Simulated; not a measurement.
Reactions of CF₃NOTi (`O=C=[N][Ti]([F])([F])[F]`).

Isolated molecules relaxed with PBE0-D4/def2-TZVP; ΔE leaves out vibrations. CCSD(T)/CBS is the MP2 limit (def2-TZVPP, def2-QZVPP) plus CCSD(T) − MP2 in def2-TZVPP, frozen cores. This one scheme is used for every species. Elements past krypton have def2 core potentials. For Sn, Ti outer-core shells are correlated without core-valence functions, which leaves a few kJ/mol of doubt a bond. Scalar relativity is left out up to krypton. One conformer a species, not always the lowest.

Question: Order these by ΔE at CCSD(T)/CBS, lowest first. (Estimate.)
A. `O=C=[N][Ti]([F])([F])[F]` + CH₃OH → `C[O][Ti]([F])([F])[F]` + `N=C=O`
B. `O=C=[N][Ti]([F])([F])[F]` + H₂O → `[OH][Ti]([F])([F])[F]` + `N=C=O`
C. `O=C=[N][Ti]([F])([F])[F]` + `OCC(F)(F)F` → `FC(F)(F)C[O][Ti]([F])([F])[F]` + `N=C=O`
D. `O=C=[N][Ti]([F])([F])[F]` + `C#C[SiH](F)OC` → `C#[C][Ti]([F])([F])[F]` + `CO[SiH](F)N=C=O`
E. `O=C=[N][Ti]([F])([F])[F]` + `O=C=[N][Sn]([F])([F])[F]` → `O=C=[N][Ti]([F])([F])[N]=C=O` + `[F][Sn]([F])([F])[F]`

Answer: A (-26.0 kJ/mol), C (-12.2 kJ/mol), B (-2.2 kJ/mol), D (+30.3 kJ/mol), E (+39.0 kJ/mol).

Largest T1 diagnostic: 0.023, for `O=C=[N][Ti]([F])([F])[N]=C=O`.

Wall times of runs on species here: CCSD(T)/def2-TZVPP single point (14 runs), 0.3 s to 9.3 min each. They ran on 2 to 4 threads of various AMD EPYC and Arm Neoverse processors (where recorded), plus one NVIDIA H100 GPU for 3 of the runs. Some shared hosts and GPUs; development build.
